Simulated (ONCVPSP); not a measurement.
Building the ONCV potential for aluminium (Al) (PBE, scalar-relativistic).

ONCVPSP 4.0.1 was run on this input:

```
# ATOM AND REFERENCE CONFIGURATION
# atsym  z   nc   nv     iexc    psfile
  Al 13.00    3    2        4      upf
#
#   n    l    f
    1    0    2.00
    2    0    2.00
    2    1    6.00
    3    0    1.75
    3    1    1.25
#
# PSEUDOPOTENTIAL AND OPTIMIZATION
# lmax
    1
#
#   l,   rc,      ep,       ncon, nbas, qcut
    0    1.50    0.00    4    9    4.90
    1    2.40    0.00    3    6    3.60
#
# LOCAL POTENTIAL
# lloc, lpopt,  rc(5),   dvloc0
    4    1    0.95    0.00
#
# VANDERBILT-KLEINMAN-BYLANDER PROJECTORs
# l, nproj, debl
    0    3    2.50
    1    2    1.70
#
# MODEL CORE CHARGE
# icmod, fcfact, rcfact
    3    2.50    1.55
#
# LOG DERIVATIVE ANALYSIS
# epsh1, epsh2, depsh
   -2.00    5.00    0.02
#
# OUTPUT GRID
# rlmax, drl
    6.00    0.01
#
# TEST CONFIGURATIONS
# ncnf
    4
# nvcnf
#   n    l    f
    2
    3    0    2.00
    3    1    1.00
#
    2
    3    0    2.00
    3    1    0.00
#
    2
    3    0    1.00
    3    1    0.00
#
    2
    3    0    1.00
    3    1    1.00
#
```

Command:

```bash
oncvpsp.x < Al.dat > Al.out
```

The program printed (shortened: citation, most of the input echo, consistency checks and plot data are left out):

```
ONCVPSP  (Optimized Norm-Conservinng Vanderbilt PSeudopotential)
scalar-relativistic version 4.0.1

#   n    l    f        energy (Ha)
    1    0    2.00    -5.5551372E+01
    2    0    2.00    -3.9923217E+00
    2    1    6.00    -2.5765639E+00
    3    0    1.75    -2.9295715E-01
    3    1    1.25    -1.0581218E-01

Reference configufation results
  iterations    25
  all-electron total energy (Ha)   -2.42638116D+02

Begin loop to  construct optimized pseudo wave functions
and semi-local pseudopoentials for all angular momenta

   Wellstate for l =  0  n =  5
     eigenvalue =   2.2070
     asymptotic potential =   2.7070
     half-point radius =  3.7434

   Wellstate for l =  0  n =  5
     eigenvalue =   4.7070
     asymptotic potential =   5.2070
     half-point radius =  2.6441

Calculating optimized projector #   1

 for l=   0

    Fraction of norm inside rc  0.125619
    Optimizing pswf for qcut=   4.89 a_B^-1,  ecut=  11.96 Ha

optimize: ERROR ps0norm > uunorm, code will stop
```

The run stopped because the continuity conditions at rc already need more norm inside rc than the all-electron wave has, so norm conservation cannot be met.

The run took about 0.3 s on one core of a shared server CPU.
